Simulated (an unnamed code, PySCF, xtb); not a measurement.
Gas-phase reaction 2 R1 → P1, each structure at its B3LYP-D3(BJ)/def2-TZVP stationary point, reached from a drawn start (curvature not checked).
P1, H4O2 (SMILES O.O) (charge 0, multiplicity 1):
```csv
atom,x (Å),y (Å),z (Å)
O,-0.0805,-0.0605,-1.2404
H,0.1448,0.8077,-1.5924
H,0.6110,-0.6555,-1.5506
H,-0.0397,0.0069,0.6892
O,0.1004,0.0780,1.6470
H,-0.7360,-0.1768,2.0473
```
R1, H2O (SMILES O) (charge 0, multiplicity 1):
```xyz
3

O      0.00000     0.00000     0.38961
H      0.00000     0.76499    -0.19486
H      0.00000    -0.76499    -0.19486
```

P less R. No zero-point or thermal terms. One arrangement of each flexible species, with no search for the lowest. No counterpoise correction.

Cores are frozen in the correlated methods. CBS: X⁻³ extrapolation of the correlation energy, Hartree–Fock from the larger set.

Run with the unnamed code with Gaussian orbitals; PySCF for the D3/D4 terms; xtb for the GFN methods. All values are computed, each at the level named.

The comparison value is -21.2 kJ/mol (MP2/CBS(aug-cc-pVTZ, aug-cc-pVQZ) + ΔCCSD(T)/aug-cc-pVTZ). It is a level with limits of its own, not the exact answer.

Task: Order these levels by how close they come to the comparison value for the reaction energy, closest first: CAM-B3LYP-D4/def2-TZVPPD, GFN2-xTB, HF/aug-cc-pVTZ. Give each level's value less the comparison value.

Result: GFN2-xTB (0.4 kJ/mol), CAM-B3LYP-D4/def2-TZVPPD (-2.1 kJ/mol), HF/aug-cc-pVTZ (7.0 kJ/mol)
